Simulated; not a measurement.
The neptunium ion Np4+, 89 electrons, occupied as [Xe] 4f14 5d10 5f4 6s1 6p6 (not the ground configuration).

All-electron calculation, scalar-relativistic Kohn-Sham, PBE, spin-unpolarised, spherical densities, finite nucleus; Fermi nuclear charge, rms radius 5.7436 fm. Program: a radial shooting solver on a logarithmic mesh with Libxc functionals.

Energy parts (hartree):
part                       energy
total                 -28744.0005
kinetic                33910.4195
electron-nucleus      -72729.8068
Hartree                10555.1202
exchange-correlation    -479.7334

Orbitals (lengths in bohr, moments of r in powers of bohr; r(max) is where P^2 peaks; r(90%) holds 90 % of the orbital's charge):
orbital  occ.  eigenvalue (hartree)       <r^4>    r(max)  r(90%)
1s          2             -4375.506   1.850e-07  0.007973  0.0249
2s          2             -822.7937  0.00002520   0.04752  0.0882
2p          6             -681.7531  0.00002316   0.04071  0.0862
3s          2             -209.5853   0.0008881    0.1346   0.214
3p          6             -170.5127    0.001067    0.1375   0.224
3d         10             -137.0530   0.0008247    0.1125   0.211
4s          2             -54.83481     0.01785    0.2994   0.450
4p          6             -42.06839     0.02489    0.3205   0.490
4d         10             -29.37334     0.03118    0.3234   0.520
4f         14             -15.98862     0.03534    0.2804   0.537
5s          2             -13.35679      0.3175    0.6207   0.921
5p          6              -9.38550      0.5236    0.6899    1.04
5d         10              -5.23931       1.058    0.7783    1.25
5f          4              -1.50538       7.176     1.005    2.02
6s          1              -3.18003       6.981     1.310    2.00
6p          6              -2.18290       14.84     1.550    2.42

The highest occupied level is 5f at -40.964 eV. Summed over all electrons, <r^2> = 47.23 bohr^2, which gives a Langevin (diamagnetic) susceptibility term of -37.4 x 10^-6 cm^3/mol.

Run time: the calculation behind this took 0.22 s of wall time on one thread of Arm Neoverse N1. The host was shared, so the time is rough.
